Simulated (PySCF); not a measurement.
HOZn, charge +1, triplet, geometry from GFN2-xTB of the parent state (such geometries of metal compounds can be far from the true shape) (a higher spin typed on purpose: for a closed-shell molecule this is an excited state).

Here is a job for PySCF.
```python
from pyscf import gto, scf

mol = gto.Mole()
mol.atom = '''
    Zn   -0.27093353   -0.14930649   -0.25641287
    O     0.88638751    0.38915537    0.84414032
    H     1.03690579    1.36595177    0.93926352
'''
mol.basis = 'def2-svp'
mol.charge = 1
mol.spin = 2
mol.verbose = 4
mol.build()

mf = scf.ROHF(mol)
mf.kernel()
```

**Question.** What does this run give for the number of basis functions, Mulliken (on the basis functions themselves) charges in atom order, <S^2>, total energy?

**Answer.** 
* **number of basis functions**: 50
* **Mulliken (on the basis functions themselves) charges in atom order**: Zn1 0.82, O2 -0.16, H3 0.33
* **<S^2>**: 2.000
* **total energy**: -1852.5808 Eh

These values belong to the state on which the SCF converged, which isn't shown to be the lowest.
